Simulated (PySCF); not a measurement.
**Worked example: entropy of an ideal gas**

Al(F)(Cl)2(OH2) (AlCl2FH2O), SMILES O.[F][Al]([Cl])[Cl] (of its parts, which are bonded in the computed structure), neutral, multiplicity 1.

Geometry: B3LYP-D3(BJ)/def2-SVP. The structure was generated by enumeration; whether it is a known compound was not checked.

B3LYP-D3(BJ)/def2-SVP in PySCF gives the harmonic wavenumbers 119, 133, 159, 200, 228, 249, 413, 471, 504, 608, 681, 864, 1590, 3725, 3814 cm⁻¹ and the rotational temperatures 0.1232, 0.0803, 0.0661 K. The molar mass is 134.89 g/mol, the symmetry number 1, the spin multiplicity 1.

Problem. Work out the entropy at 298.15 K and 1 atm in the rigid-rotor, harmonic-oscillator model.

Solution. 
Translation (Sackur–Tetrode at 1 atm): S = R[1.5 ln M + 2.5 ln T − 1.16487] = 169.9 J/(mol K).
Rotation: q = (√π/σ) T^1.5/√(θA θB θC) = 357000, S = R[ln q + 3/2] = 118.8 J/(mol K).
Vibration: with u = 1.4388 ν/T, each mode gives R[u/(e^u − 1) − ln(1 − e^−u)]:
| ν (cm⁻¹) | modes | u | S (J/(mol K)) |
|---|---|---|---|
| 119 | 1 | 0.57 | 13.04 |
| 133 | 1 | 0.64 | 12.14 |
| 159 | 1 | 0.77 | 10.72 |
| 200 | 1 | 0.97 | 8.92 |
| 228 | 1 | 1.10 | 7.93 |
| 249 | 1 | 1.20 | 7.27 |
| 413 | 1 | 1.99 | 3.83 |
| 471 | 1 | 2.27 | 3.07 |
| 504 | 1 | 2.43 | 2.71 |
| 608 | 1 | 2.93 | 1.82 |
| 681 | 1 | 3.29 | 1.38 |
| 864 | 1 | 4.17 | 0.67 |
| 1590 | 1 | 7.67 | 0.03 |
The stiffer modes add less than 0.005 each. Sum 73.6 J/(mol K).
Spin: R ln 1 = 0.0 J/(mol K).
Total 362.2 J/(mol K); the program's own thermochemistry gives 362.3. Translation makes up 47 % and vibration 20 %. Anharmonicity, hindered rotation and orbital degeneracy are left out.
